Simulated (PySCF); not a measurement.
## Electron correlation in Po⁺ (polonium, charge +1)

[Xe] 4f14 5d10 6s2 6p2 6d1, one real determinant (an excited configuration). Computed with PySCF 2.14 in aug-cc-pVTZ-PP with one added diffuse shell each of d, f type with ECP60MDF (6s5p5d3f, 67 functions), with scalar relativity through the core potential. Frozen: 5s2 5p6 5d10; 5 electrons correlated.

MP2 pair energies summed by pair of shells (mhartree):

| pair | energy | share (%) |
| --- | --- | --- |
| 6s-6p | -23.16 | 43.7 |
| 6s-6s | -10.66 | 20.1 |
| 6s-6d | -9.28 | 17.5 |
| 6p-6d | -6.12 | 11.5 |
| 6p-6p | -3.82 | 7.2 |

Total MP2 correlation energy: -53.04 mhartree.

Same-spin part -14.79 and opposite-spin part -38.25 mhartree; SCS-MP2 scales them by 1/3 and 6/5 to -50.83 mhartree.

The reference is one real determinant that mixes LS terms of this configuration.

Spin-orbit coupling is strong in this species, so the high-spin LS determinant is a model state.
